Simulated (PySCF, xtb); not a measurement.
C2H5ClO2Si, SMILES C=C(Cl)[SiH](O)O. The values are those of a single conformer.

Harmonic wavenumbers (cm⁻¹) from xtb with GFN2-xTB at its own minimum, in rising order: 34, 110, 169, 185, 258, 280, 324, 327, 411, 547, 687, 691, 707, 776, 798, 817, 893, 901, 950, 1080, 1375, 1665, 2286, 3090, 3139, 3665, 3688.

What does B3LYP-D3(BJ)/def2-SVP run with PySCF give at its own minimum? (An estimate is asked for; the answer gives what the named calculation found.)

50, 132, 185, 236, 263, 268, 334, 370, 463, 547, 721, 761, 782, 798, 852, 881, 900, 940, 965, 1101, 1383, 1671, 2288, 3135, 3236, 3844, 3867. Paired by order, the mean absolute difference is 43 cm⁻¹ and the zero-point energies are 42.7 and 44.3 kcal/mol.
